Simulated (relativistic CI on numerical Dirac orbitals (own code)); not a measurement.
# Hyperfine structure of Ac LI, mass number 227

Computed by Dirac-Coulomb-Breit CI, orbitals from a KLI potential per configuration, a model potential for QED, unscaled Slater integrals (own radial code, finite nucleus).

Configurations in the expansion (outside the closed core [Ar] 3d10): 4s2.4p6.4d3, 4s2.4p6.4d2.4f, 4s2.4p5.4d4, 4s.4p6.4d4, 4s.4p6.4d3.4f, 4s2.4p6.4d2.5s, 4s2.4p6.4d.4f.5s, 4s2.4p6.4d2.5p, 4s2.4p6.4d2.5d, 4s2.4p5.4d3.5s, 4s2.4p6.4d.4f2, 4s2.4p6.4f3, 4s.4p6.4d.4f3, 4s2.4p6.4f2.5s, 4s2.4p6.4f2.5p, 4s2.4p6.4d.5s2, 4s2.4p6.4f.5s2, 4s.4p6.4d.4f.5s2, 4s2.4p6.5s2.5p. Double excitations out of closed p, d and f shells are left out; levels of such configurations are missing from the list, as are those of other unlisted configurations, and high levels can miss mixing partners. These lack a partner that the ground configuration has and come out too high: 4s2.4p6.4d2.5d, 4s2.4p5.4d3.5s.

Nuclear spin I = 3/2, μ = 1.1 μN, Q = 1.74 b (tables of Stone and Pyykkö). The electronic factors are computed for point nuclear moments, without core polarisation or the Bohr-Weisskopf and QED corrections.

```csv
Level,E (cm⁻¹),A (MHz),B (MHz)
4s2.4p6.4d3 4F_5/2,362362,25080,-39000
4s2.4p6.4d3 4P_1/2,408711,-19040,
4s2.4p6.4d3 2G_7/2,409089,27610,29900
4s2.4p6.4d3 4F_7/2,762104,19730,-12900
4s2.4p6.4d3 2P_1/2,813217,-9530,
4s2.4p6.4d3 2H_11/2,828338,24010,144000
```

Levels with J = 0, under 50 % of one LS term, or S terms without an open s electron are left out. Small factors come from cancelling terms and can be off by tens of per cent or more.

At this charge energies of transitions that change n are usually good to better than 1 %, and those within a shell (Δn = 0) to a few per cent.

(1) Give the hyperfine levels of 4s2.4p6.4d3 4F_5/2 relative to its centre of gravity.

Results:

(1) With K = F(F + 1) − I(I + 1) − J(J + 1), E = AK/2 + B[¾K(K + 1) − I(I + 1)J(J + 1)]/[2I(2I − 1)J(2J − 1)]: F = 1: -159000, F = 2: -77600, F = 3: 15190, F = 4: 84290 MHz.

LS names give the leading component of a level, which can be under half, so a name can repeat, a term be missing and a line seem to break the LS rules.

Run time: the run behind this took 1.8 s (wall time) on one thread of Intel Xeon Platinum 8375C (Ice Lake). The host was shared with other jobs.
